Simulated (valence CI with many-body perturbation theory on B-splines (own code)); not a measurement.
# Missing levels of Md18+

Calculated by configuration interaction combined with many-body perturbation theory (CI+MBPT): five valence electrons over a frozen Dirac-Fock core [Xe] 4f14 5d10, radial functions for each j: 7 s, 7 p, 7 d, 7 f, 4 g, 2 h, with the one-electron correlation potential Σ1 (screened to all orders), the two-electron term Σ2, the three-electron term Σ3, Breit, model QED; selected single and double excitations, second order for the rest, scaled by the run's own slope (own B-spline code, finite nucleus).

No measured levels were compared; by estimate terms of the open shell hold to a few per cent of their energy, and close levels can change places; configurations with another count of f electrons can be misplaced by thousands of cm⁻¹. Among the levels kept, up to 1400 cm⁻¹ of a level comes from second order outside the variational space, and about a tenth of that is noise between levels of different J, which matters for small intervals.

```
                          Level  E (cm⁻¹)
           (5f5/2^3 6s^2) J=9/2       0.0
           (5f5/2^3 6s^2) J=3/2     16593
(5f5/2^2 5f7/2 6s^2) J=11/2 [a]         ?
           (5f5/2^3 6s^2) J=5/2     28835
     (5f5/2^2 5f7/2 6s^2) J=9/2     33527
    (5f5/2^2 5f7/2 6s^2) J=13/2         ?
 (5f5/2^2 5f7/2 6s^2) J=3/2 [a]     37657
 (5f5/2^2 5f7/2 6s^2) J=5/2 [a]     38621
 (5f5/2^2 5f7/2 6s^2) J=7/2 [a]     40586
    (5f5/2^2 5f7/2 6s^2) J=15/2         ?
 (5f5/2^2 5f7/2 6s^2) J=7/2 [b]     47423
     (5f5/2^2 6s^2 6p1/2) J=9/2     51351
(5f5/2^2 5f7/2 6s^2) J=11/2 [b]     52838
 (5f5/2^2 5f7/2 6s^2) J=3/2 [b]         ?
 (5f5/2^2 5f7/2 6s^2) J=5/2 [b]     54599
     (5f5/2^2 5f7/2 6s^2) J=1/2         ?
(5f5/2 5f7/2^2 6s^2) J=13/2 [a]     55935
 (5f5/2 5f7/2^2 6s^2) J=9/2 [a]     57092
 (5f5/2 5f7/2^2 6s^2) J=7/2 [a]         ?
 (5f5/2 5f7/2^2 6s^2) J=9/2 [b]     64183
```

Levels are named by their leading jj configuration (3d3/2^4 stands for four electrons in 3d with j = 3/2), which in mixed levels can hold well under half, so a name can repeat and another be missing. Letters in brackets count levels of one name in rising energy.

(1) The levels stand in rising order. What does the calculation give for the missing energies?

## Answers

(1) (5f5/2^2 5f7/2 6s^2) J=11/2 [a] 22109; (5f5/2^2 5f7/2 6s^2) J=13/2 36342; (5f5/2^2 5f7/2 6s^2) J=15/2 46811; (5f5/2^2 5f7/2 6s^2) J=3/2 [b] 53788; (5f5/2^2 5f7/2 6s^2) J=1/2 54975; (5f5/2 5f7/2^2 6s^2) J=7/2 [a] 64046.

Time and hardware: the run behind this needed 27 min (wall time) on one thread of Intel Xeon at 2.3 GHz. The host was shared with other jobs, which can slow a run.
